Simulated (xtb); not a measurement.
xtb was given this input:
```
$ xtb mol.xyz --gfn 0 --chrg 1 --json

# file mol.xyz
5

S      0.89863091    -0.20318323     0.56442505
S     -0.81776582     0.18767189    -0.54542269
H      1.70492471    -0.24812458    -0.50411846
H     -1.33373201     1.21504808     0.18436999
H     -1.66503405    -0.71874195     0.01571083
```

Problem. What does this run give for the HOMO-LUMO gap, total energy?

Solution. 
* **HOMO-LUMO gap**: 3.93 eV
* **total energy**: -6.4227 Eh
